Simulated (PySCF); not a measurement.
# Pu⁷⁷⁺ (plutonium, charge +77): UHF calculation

Configuration: [Ne] 3s2 3p5, 2P determinant. Calculation: PySCF 2.14, in an uncontracted even-tempered set (16 s from 27 bohr⁻², ratio 2.5; 13 p from 35 bohr⁻², ratio 2.5; 4 d from 140 bohr⁻², ratio 2.7; 4 f from 210 bohr⁻², ratio 2.7); the spin-free X2C one-electron Hamiltonian (Gaussian nucleus).

```
Total energy                                                  : -22020.176604 hartree
One-electron energy                                           : -23706.7310 hartree
Hartree (Coulomb) energy                                      : 1933.5573 hartree
Exchange energy                                               : -247.0029 hartree
⟨S²⟩                                                          : 0.7501
⟨L²⟩                                                          : 2.000
Sum of ⟨r⟩                                                    : 1.385 bohr
Sum of ⟨r²⟩                                                   : 0.1760 bohr²
Traceless quadrupole moment −½Σ⟨3z² − r²⟩ along its main axis : 0.00865 e·bohr²
```

```tsv
shell	electrons	mean orbital energy (hartree)	spread (hartree)	rms radius, mean of both spins (bohr)
1s α	1	-4760.65993	0	0.0148
1s β	1	-4760.26298	0	0.0148
2s α	1	-1103.43608	0	0.0593
2s β	1	-1103.18944	0	0.0593
2p α	3	-960.35919	0.55027	0.0560
2p β	3	-959.87372	0.51671	0.0560
3s α	1	-436.82976	0	0.144
3s β	1	-435.41204	0	0.144
3p α	3	-394.88431	0.79556	0.147
3p β	2	-394.24017	0	0.147
```

Spin-orbit coupling, absent here, splits the open shell strongly.

Densities and radii are taken from the X2C orbitals without a picture-change correction, which distorts them close to the nucleus.

Spin-orbit constants ζ (cm⁻¹) from the X2C one-electron operator on these orbitals: bare nucleus, nucleus screened by l(l+1)(2l+1)/3 electrons, and screened by the Breit-Pauli mean field of the electrons.

```csv
shell,bare,screened nucleus,mean field
2p,20510000,20070000,19960000
3p,5511000,5394000,5373000
```

To first order the Landé constant is A = -5373000 cm⁻¹, so the lowest level has J = 3/2 and lies 333 eV below the centre of the term. First order in ζ underestimates the shift of the j = l − 1/2 level at high Z.
